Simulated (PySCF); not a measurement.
Löwdin shares of the frontier orbitals

Species: (H2Al-mu-Me)2, C2H10Al2.
Geometry (PBE0-D3(BJ)/def2-SVP, Å), atoms numbered from 1 in this order:
```xyz
14
C2H10Al2 angstrom
Al     0.1076   -0.8223    0.9997
H      0.2045   -0.2253    2.4675
H      0.1176   -2.3787    0.6836
C     -1.6787    0.0641    0.2360
Al    -0.1128    0.7940   -1.0107
H     -0.1354    2.3601   -0.7522
H     -0.2125    0.1407   -2.4544
C      1.6821   -0.0508   -0.2141
H     -2.2570    0.1752   -0.7015
H     -2.1064   -0.8796    0.6256
H     -1.9890    0.8716    0.9145
H      2.2457   -0.1521    0.7330
H      2.0913    0.9060   -0.5924
H      2.0236   -0.8468   -0.8912
```

Method: TDDFT PBE0/def2-SVPD, vertical, gas phase, core orbitals frozen in the response (PySCF).

Frontier orbitals with the atoms that hold most of them (Löwdin shares over 4%, at most four atoms; ? is withheld):

```tsv
orbital	ε (eV)	atoms
HOMO-3	-9.01	Al1 19%, Al5 19%, H2 10%, H6 10%
HOMO-2	-8.79	C8 29%, C4 29%, Al1 9%, Al5 9%
HOMO-1	-8.21	Al5 21%, Al1 18%, H7 15%, H6 15%
HOMO	-8.17	?
LUMO	?	?
LUMO+1	0.11	Al5 26%, Al1 26%, C8 8%, C4 8%
LUMO+2	0.28	Al5 26%, Al1 26%, C4 7%, C8 7%
```

Task: Give the leading atoms of the LUMO.

Result: Al5 (bonded to 2 C and 2 H) 16%; Al1 (bonded to 2 C and 2 H) 16%; C8 (bonded to 2 Al and 3 H) 11%; C4 (bonded to 2 Al and 3 H) 11%. By element: aluminium 31%, carbon 23%.

Task: Which atoms hold the HOMO, and with what shares?

Result: Al1 (bonded to 2 C and 2 H) 18%; Al5 (bonded to 2 C and 2 H) 15%; H3 (bonded to Al) 14%; H2 (bonded to Al) 14%. By element: aluminium 33%, hydrogen 28% or more.

Task: What is the LUMO energy, and the HOMO–LUMO gap?

Result: ε(LUMO) = -0.17 eV; the gap is 7.99 eV (0.2938 hartree).

Task: The HOMO–LUMO gap is 7.99 eV. Where does the response calculation put the lowest singlet, and from which orbitals?

Result: S1 is at 6.82 eV (f = 0.0000), 1.17 eV below the gap, made of HOMO→LUMO (95%). Without the coupling terms of the response equations the lowest excitation would equal the gap.

Task: Give energy, strength and leading configuration of S1, S2, S3, S4, S6 and S8, and follow the Löwdin shares of the leading atoms from the occupied to the empty orbital.

Result: 
- S1 (6.82 eV, f 0.0000), HOMO→LUMO (95%): Al1 18% → 16%, Al5 15% → 16%
- S2 (6.88 eV, f 0.0004), HOMO-1→LUMO (94%): Al5 21% → 16%, Al1 18% → 16%
- S3 (7.17 eV, f 0.0005), HOMO-1→LUMO+1 (96%): Al5 21% → 26%, Al1 18% → 26%
- S4 (7.20 eV, f 0.106), HOMO→LUMO+1 (96%): Al1 18% → 26%, Al5 15% → 26%
- S6 (7.41 eV, f 0.0000), HOMO-2→LUMO (98%): C8 29% → 11%, C4 29% → 11%, Al5 9% → 16%, Al1 9% → 16%
- S8 (7.66 eV, f 0.0020), HOMO-2→LUMO+1 (71%): C8 29% → 8%, C4 29% → 8%, Al5 9% → 26%, Al1 9% → 26%

Löwdin shares depend on the basis, the more so with diffuse functions.

Hardware: one thread of an Arm Neoverse V1, shared host. Cost: 23 s of wall time (grids of density and orbitals included), 0.78 GiB resident at most.
